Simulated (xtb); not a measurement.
AlF$_{4}$, charge +1, singlet, at a GFN2-xTB geometry of the parent state (such geometries of metal compounds can be far from the true shape) (a state made from the parent by changing its charge); xtb with GFN0-xTB.

xtb was given this input:
```
$ xtb mol.xyz --gfn 0 --chrg 1 --uhf 0 --json

# file mol.xyz
5

Al    -0.00000000     0.00000000    -0.00000000
F      1.58679882    -0.29963334    -0.47610446
F      0.00001338     0.79617763     1.48340395
F     -0.75975736     0.96255905    -1.15353150
F     -0.82705485    -1.45910335     0.14623202
```

Task: Predict the main parts of the log of this xtb run.

Result: 
```
   ID    Z sym.   atoms
    1   13 Al     1
    2    9 F      2-5

           -------------------------------------------------
          |                Calculation Setup                |
           -------------------------------------------------

           -------------------------------------------------
          |                 G F N 0 - x T B                 |
           -------------------------------------------------

          ...................................................
          :                      SETUP                      :
          :.................................................:
          :  # basis functions                  26          :
          :  # atomic orbitals                  25          :
          :  # shells                           11          :
          :  # electrons                        30          :
          :  electronic temp.          300.0000000     K    :
          :  accuracy                    1.0000000          :
          :  -> integral cutoff          0.2500000E+02      :
          :  -> integral neglect         0.1000000E-07      :
          ...................................................

         :::::::::::::::::::::::::::::::::::::::::::::::::::::
         ::                     SUMMARY                     ::
         :::::::::::::::::::::::::::::::::::::::::::::::::::::
         :: total energy             -14.986686636851 Eh    ::
         :: gradient norm              0.009808490843 Eh/a0 ::
         :: HOMO-LUMO gap              0.000000000145 eV    ::
         ::.................................................::
         :: H0 energy                -16.543162774522 Eh    ::
         :: repulsion energy           0.052906419615 Eh    ::
         :: electrostat energy         1.504261211474 Eh    ::
         :: -> Gsolv                   0.000000000000 Eh    ::
         ::    -> Gsasa                0.000000000000 Eh    ::
         ::    -> Gshift               0.000000000000 Eh    ::
         :: dispersion energy         -0.000691493419 Eh    ::
         :: short-range corr.          0.000000000000 Eh    ::
         :: add. restraining           0.000000000000 Eh    ::
         :: total charge               1.000000000000 e     ::
         :::::::::::::::::::::::::::::::::::::::::::::::::::::

           -------------------------------------------------
          |                Property Printout                |
[...]
        17                         -0.0843098              -2.2942
        18                         -0.0843098              -2.2942
        19                         -0.0843098              -2.2942
        20                         -0.0488712              -1.3299
        21                         -0.0488712              -1.3299
        22                          0.0507994               1.3823
        23                          0.8854963              24.0956
        24                          0.8854963              24.0956
        25                          0.8854963              24.0956
      -------------------------------------------------------------
                  HL-Gap            0.0000000 Eh            0.0000 eV
             Fermi-level            0.0000000 Eh            0.0000 eV

     #   Z          covCN         q      C6AA      α(0)
     1  13 Al       2.687     0.672   128.463    22.097
     2   9 F        0.672     0.082     8.758     3.411
     3   9 F        0.672     0.082     8.758     3.411
     4   9 F        0.672     0.082     8.758     3.411
     5   9 F        0.672     0.082     8.758     3.411

 Mol. C6AA /au·bohr⁶  :        502.751536
 Mol. C8AA /au·bohr⁸  :      24192.468939
 Mol. α(0) /au        :         35.739753

Wiberg/Mayer (AO) data.
largest (>0.10) Wiberg bond orders for each atom

 ---------------------------------------------------------------------------
     #   Z sym  total        # sym  WBO       # sym  WBO       # sym  WBO
 ---------------------------------------------------------------------------
     1  13 Al   3.120 --     2 F    0.780     4 F    0.780     3 F    0.780
                             5 F    0.780
     2   9 F    0.833 --     1 Al   0.780
     3   9 F    0.833 --     1 Al   0.780
     4   9 F    0.833 --     1 Al   0.780
     5   9 F    0.833 --     1 Al   0.780
 ---------------------------------------------------------------------------

Topologies differ in total number of bonds
Writing topology from bond orders to xtbtopo.mol

 dipole moment from electron density (au)
     X       Y       Z
   0.0000   0.0000  -0.0000  total (Debye):    0.000

           -------------------------------------------------
          | TOTAL ENERGY              -14.986686636851 Eh   |
          | GRADIENT NORM               0.009808490843 Eh/α |
          | HOMO-LUMO GAP               0.000000000145 eV   |
           -------------------------------------------------

normal termination of xtb
```
